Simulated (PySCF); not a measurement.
Isomers of CH4S3. Gas-phase values, no solvent. One relaxed conformer stands for each flexible species; it need not be the lowest. Strings in code marks are SMILES.

The vertical ionisation energy (Delta-SCF) from two functionals at the same geometries (B3LYP-D3(BJ)/def2-TZVP), both in PySCF: PBE-D3(BJ)/def2-TZVP and ωB97X-D3(BJ)/def2-TZVP. Delta-SCF ions had no search for a lower state. 

| species | PBE-D3(BJ)/def2-TZVP (eV) |
|---|---|
| `C(S)(S)S` | 8.16 |
| `SCSS` | 8.58 |
| `S(S)SC` (C–S–S–S torsion 83°, S–S–S–H torsion -91°) | 8.73 |

Q: What does ωB97X-D3(BJ)/def2-TZVP give for each?

A: 
- `C(S)(S)S`: 9.06
- `SCSS`: 9.30
- `S(S)SC` (C–S–S–S torsion 83°, S–S–S–H torsion -91°): 9.21
Over these rows, drawn at random from the members with no instability flagged (it was tested for open shells, ions and some series alone), PBE minus ωB97X-D3(BJ): mean -0.70 eV, from -0.90 eV to -0.48 eV.
